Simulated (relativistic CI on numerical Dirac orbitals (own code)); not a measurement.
Electric-dipole lines of At⁶⁸⁺

Calculated at this level of theory: Dirac-Coulomb-Breit CI, orbitals from a KLI potential per configuration, QED by a radiative potential, unscaled Slater integrals (own radial code, finite nucleus).

CI space (outside the closed core [Ne]): 3s²3p⁵, 3s²3p⁴3d, 3s3p⁶, 3s3p⁵3d, 3s3p⁴3d², 3p⁶3d, 3s²3p³3d4p, 3s²3p⁴4s, 3s3p⁴3d4s, 3p⁶4s, 3s²3p⁴4p, 3p⁶4p, 3s²3p⁴4d, 3s²3p⁴4f, 3s3p⁵4s, 3p⁵3d4p, 3s3p⁵4p, 3s3p⁵4d, 3s3p⁵4f, 3s²3p⁴5s, 3s²3p⁴5p, 3s²3p³4s4p, 3s²3p⁴5d, 3s²3p⁴5f, 3s²3p⁴5g, 3s3p⁴4s², 3s3p⁵5s, 3s3p⁵5p, 3s²3p³3d², 3s²3p²3d³, 3s3p³3d³, 3s²3p²3d²4s, 3s²3p²3d²4p, 3s²3p²3d²4d, 3p⁵3d², 3p⁴3d³, 3p⁴3d²4s, 3p⁴3d²4p, 3p⁴3d²4d, 3s²3p³3d4s, 3s3p³3d²4s, 3s²3p²3d4s², 3s²3p²3d4s4p, 3s²3p²3d4s4d, 3p⁵3d4s, 3p⁴3d4s², 3p⁴3d4s4p, 3p⁴3d4s4d, 3s²3p³4s², 3s3p³3d4s², 3s²3p²4s²4p, 3s²3p²4s²4d, 3s²3p³4p², 3s²3p²3d4p², 3s3p³3d4p², 3s²3p²4s4p², 3s²3p²4p³, 3s²3p²4p²4d. Double excitations out of closed p, d and f shells are left out; levels of such configurations are missing from the list, as are those of other unlisted configurations, and high levels can miss mixing partners. These lack a partner that the ground configuration has and come out too high: 3s²3p⁴4f, 3s3p⁵4p, 3s3p⁵4d, 3s3p⁵4f, 3s²3p⁴5s.

| λ vac (nm) | Lower | Upper | A (s⁻¹) | gf | Branching (%) |
| --- | --- | --- | --- | --- | --- |
| 1.1760 | 3s²3p³3d² ²G°7/2 [16] | 3s²3p²3d³ ²F5/2 [199] | 1.74e+13 | 2.16e+00 | 72.6 |
| 1.1782 | 3s²3p³3d² ⁴G°9/2 [19] | 3s²3p²3d³ ⁴D7/2 [264] | 9.12e+12 | 1.52e+00 | 51.1 |
| 1.1812 | 3s²3p³3d² ²F°7/2 [20] | 3s²3p²3d³ ⁴D5/2 [267] | 1.28e+13 | 1.60e+00 | 60.3 |
| 1.1826 | 3s²3p³3d² ²G°9/2 [30] | 3s²3p²3d³ ²F7/2 [289] | 1.55e+13 | 2.60e+00 | 78.9 |
| 1.1851 | 3s²3p³3d² ²H°11/2 [25] | 3s²3p²3d³ ⁴F9/2 [274] | 1.67e+13 | 3.52e+00 | 95.2 |
| 1.1871 | 3s²3p³3d² ⁴G°11/2 [34] | 3s²3p²3d³ ⁴F9/2 [364] | 1.26e+13 | 2.66e+00 | 79.0 |
| 1.1890 | 3s²3p³3d² ²F°7/2 [26] | 3s²3p²3d³ ²D5/2 [276] | 1.46e+13 | 1.85e+00 | 71.7 |
| 1.1891 | 3s²3p⁴3d ²F7/2 [5] | 3s²3p³3d² ²D°5/2 [93] | 1.82e+13 | 2.32e+00 | 87.3 |
| 1.1900 | 3s²3p⁴3d ⁴D3/2 [2] | 3s²3p³3d² ⁴P°1/2 [91] | 1.86e+13 | 7.91e-01 | 88.9 |
| 1.1902 | 3s²3p³3d² ⁴G°9/2 [19] | 3s²3p²3d³ ²G9/2 [260] | 6.50e+12 | 1.38e+00 | 50.7 |
| 1.1925 | 3s²3p⁴3d ⁴F9/2 [8] | 3s²3p³3d² ⁴D°7/2 [141] | 1.74e+13 | 2.97e+00 | 98.8 |
| 1.1935 | 3s²3p³3d² ²F°7/2 [26] | 3s²3p²3d³ ²F7/2 [272] | 1.21e+13 | 2.07e+00 | 62.9 |
| 1.1939 | 3s²3p⁴3d ⁴D5/2 [3] | 3s²3p³3d² ⁴D°3/2 [92] | 1.50e+13 | 1.28e+00 | 81.3 |
| 1.1945 | 3s²3p³3d² ²G°9/2 [30] | 3s²3p²3d³ ²G9/2 [284] | 1.45e+13 | 3.09e+00 | 70.7 |
| 1.1952 | 3s²3p⁴3d ²F7/2 [7] | 3s²3p³3d² ²D°5/2 [139] | 5.83e+12 | 7.49e-01 | 77.3 |
| 1.1955 | 3s²3p⁴3d ²D5/2 [12] | 3s²3p³3d² ²P°3/2 [156] | 1.74e+13 | 1.50e+00 | 87.9 |
| 1.1958 | 3s²3p⁴3d ²D3/2 [6] | 3s²3p³3d² ²D°3/2 [96] | 1.84e+13 | 1.58e+00 | 87.6 |
| 1.1998 | 3s²3p⁴3d ²F7/2 [7] | 3s²3p³3d² ²F°5/2 [134] | 1.01e+13 | 1.31e+00 | 89.8 |
| 1.2002 | 3s²3p³3d² ²F°7/2 [41] | 3s²3p²3d³ ²G9/2 [393] | 1.16e+13 | 2.50e+00 | 76.2 |
| 1.2009 | 3s²3p³3d² ²H°11/2 [25] | 3s²3p²3d³ ²H11/2 [266] | 1.82e+13 | 4.73e+00 | 87.5 |
| 1.2023 | 3s²3p⁴3d ⁴D5/2 [3] | 3s²3p³3d² ²D°5/2 [89] | 8.18e+12 | 1.06e+00 | 72.9 |
| 1.2032 | 3s²3p⁴3d ²P3/2 [11] | 3s²3p³3d² ²P°3/2 [151] | 1.21e+13 | 1.05e+00 | 79.3 |
| 1.2034 | 3s²3p⁴3d ²F7/2 [5] | 3s²3p³3d² ²F°7/2 [90] | 1.50e+13 | 2.61e+00 | 89.0 |
| 1.2035 | 3s²3p³3d² ⁴F°9/2 [38] | 3s²3p²3d³ ²H11/2 [368] | 1.03e+13 | 2.69e+00 | 69.8 |
| 1.2045 | 3s²3p⁵ ²P°3/2 [1] | 3s²3p⁴3d ²P1/2 [51] | 2.09e+13 | 9.10e-01 | 100.0 |
| 1.2050 | 3s²3p⁴3d ²D5/2 [12] | 3s²3p³3d² ²F°7/2 [152] | 1.06e+13 | 1.84e+00 | 75.8 |
| 1.2066 | 3s²3p⁴3d ⁴F9/2 [8] | 3s²3p³3d² ²G°9/2 [131] | 5.17e+12 | 1.13e+00 | 78.9 |
| 1.2067 | 3s²3p⁴3d ²F7/2 [7] | 3s²3p³3d² ²F°7/2 [130] | 4.60e+12 | 8.04e-01 | 84.9 |
| 1.2077 | 3s²3p³3d² ⁴G°11/2 [34] | 3s²3p²3d³ ⁴G11/2 [345] | 1.06e+13 | 2.77e+00 | 88.6 |
| 1.2136 | 3s²3p³3d² ⁴G°11/2 [34] | 3s²3p²3d³ ⁴H13/2 [341] | 8.41e+12 | 2.60e+00 | 92.3 |
| 1.2136 | 3s²3p⁴3d ²D5/2 [10] | 3s²3p³3d² ²F°5/2 [146] | 1.24e+13 | 1.64e+00 | 87.9 |
| 1.2142 | 3s²3p⁴3d ²D5/2 [10] | 3s²3p³3d² ²F°7/2 [145] | 9.38e+12 | 1.66e+00 | 92.3 |
| 1.2153 | 3s²3p⁴3d ²F7/2 [7] | 3s²3p³3d² ²G°7/2 [129] | 7.48e+12 | 1.32e+00 | 89.5 |
| 1.2178 | 3s²3p⁵ ²P°3/2 [1] | 3s²3p⁴3d ²P3/2 [50] | 9.23e+12 | 8.20e-01 | 99.9 |
| 1.2205 | 3s²3p⁴3d ⁴F9/2 [8] | 3s²3p³3d² ⁴G°11/2 [126] | 7.91e+12 | 2.12e+00 | 99.9 |
| 1.2211 | 3s²3p⁴3d ⁴F9/2 [8] | 3s²3p³3d² ²G°9/2 [125] | 7.15e+12 | 1.60e+00 | 99.6 |
| 1.2218 | 3s²3p⁴3d ²F7/2 [7] | 3s²3p³3d² ⁴F°9/2 [123] | 7.12e+12 | 1.59e+00 | 97.9 |
| 1.2227 | 3s²3p⁵ ²P°3/2 [1] | 3s²3p⁴3d ²D5/2 [49] | 8.98e+12 | 1.21e+00 | 100.0 |
| 1.2238 | 3s²3p³3d² ²G°7/2 [16] | 3s²3p²3d³ ²G7/2 [178] | 1.28e+13 | 2.30e+00 | 97.8 |
| 1.2296 | 3s²3p³3d² ⁴F°5/2 [14] | 3s²3p²3d³ ⁴F5/2 [174] | 8.34e+12 | 1.13e+00 | 82.2 |
| 1.2703 | 3s²3p⁴3d ⁴D5/2 [3] | 3s²3p³3d² ⁴H°7/2 [83] | 3.13e+12 | 6.06e-01 | 87.6 |
| 2.5389 | 3s²3p⁴3d ²F7/2 [5] | 3s²3p³3d² ²G°9/2 [30] | 1.25e+12 | 1.21e+00 | 98.9 |
| 2.5540 | 3s²3p⁵ ²P°3/2 [1] | 3s²3p⁴3d ²D5/2 [12] | 1.38e+12 | 8.12e-01 | 100.0 |
| 2.5682 | 3s²3p⁴3d ⁴D5/2 [3] | 3s²3p³3d² ²G°7/2 [27] | 1.03e+12 | 8.18e-01 | 94.0 |
| 2.6647 | 3s²3p⁴3d ²D5/2 [12] | 3s²3p³3d² ²F°7/2 [41] | 1.35e+12 | 1.15e+00 | 69.4 |

Terms are leading LS components. Brackets give the number of a level in order of energy, since labels repeat. The list gives strong lines, with weight on those to low levels, without lines whose two gauges differ by over a factor of 2.5, among the lowest 400 of 10102 levels, so that lines to higher ones, which can be the strongest, are missing. Levels whose partners in the same complex of configurations lie outside the list can be far off, and so can their lines. Rates are taken at the computed energies, electric ones in the length gauge.

At this charge energies of transitions that change n are usually good to better than 1 %, and those within a shell (Δn = 0) to a few per cent.

LS names give the leading component of a level, which can be under half, so a name can repeat, a term be missing and a line seem to break the LS rules.

The run behind this needed 10 s on one thread of Intel Xeon 6975P-C (Granite Rapids). The host was shared with other jobs, which can slow a run.
